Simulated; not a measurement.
Two structures of CH4F2OSi, closed shell, reached by relaxing down either side of one saddle point (PBE0-D4/def2-TZVP). Energies are electronic, without zero-point energy. Basis: def2-TZVPP and def2-QZVPP; cores frozen in the correlated methods. Extrapolation: Hartree–Fock as exp(−7.88 √X), correlation as X^−2.97. First:

| atom | x (Å) | y (Å) | z (Å) |
| --- | --- | --- | --- |
| Si1 | -0.2445 | 0.2010 | 0.5264 |
| O2 | 1.0921 | 1.0308 | 0.9156 |
| C3 | -0.0081 | -0.6417 | -1.0818 |
| H4 | 0.8352 | -1.3331 | -1.0305 |
| F5 | -1.4977 | 1.1784 | 0.4832 |
| F6 | -0.5908 | -0.8421 | 1.6750 |
| H7 | 1.1225 | 1.5262 | 1.7353 |
| H8 | -0.9017 | -1.2066 | -1.3539 |
| H9 | 0.1930 | 0.0870 | -1.8693 |

Second:

Si1  (-0.644, 0.009, 0.309)
O2  (1.153, 0.404, 0.925)
C3  (-0.391, -0.720, -1.201)
H4  (1.599, 0.160, 0.090)
F5  (-1.102, 1.522, 0.500)
F6  (-1.050, -0.759, 1.632)
H7  (1.366, 1.315, 1.170)
H8  (-0.447, -1.795, -1.316)
H9  (-0.483, -0.137, -2.109)
(Å)

Question: Which bonds change from the first to the second?

Answer: CH₄F₂OSi ([CH3][Si]([OH])([F])[F]) → CH₂F₂Si ([CH2][Si]([F])[F]) + H₂O (still joined by a long Si–O bond); bonds formed: O2–H4; bonds broken: C3–H4; bonds weakened to dative contacts: Si1–O2.

Question: Give the saddle point's structure and its height above each. (An estimate is asked for; the value comes from the calculation.)

Answer: By the calculation: 3.621 eV above the first and 0.083 eV above the second (CCSD(T) at an estimated basis limit (MP2 extrapolated from triple and quadruple zeta, plus CCSD(T) − MP2 in triple zeta)).
```xyz
9
angstrom
Si -0.6452 0.0417 0.3821
O 1.1291 0.3711 0.8886
C -0.2163 -0.6619 -1.1314
H 1.3068 0.0162 -0.0712
F -1.1781 1.5294 0.5436
F -1.1153 -0.7569 1.6614
H 1.4285 1.2800 1.0267
H -0.3081 -1.7345 -1.2669
H -0.4014 -0.0852 -2.0330
```

No T1 diagnostic of these runs exceeds 0.012.

Labels in which every atom is bracketed show which atoms are joined, not bond orders.

For scale, one of the runs: CCSD(T)/def2-TZVPP, 222 basis functions, launched by `dft run in.yaml --threads 4 --pin off --events-out ev --progress --plain --max-ram 9574MiB`. The run took 97 s on 4 CPU threads of an Arm Neoverse V2 (shared host), with 3.7 GiB of host memory at its peak.
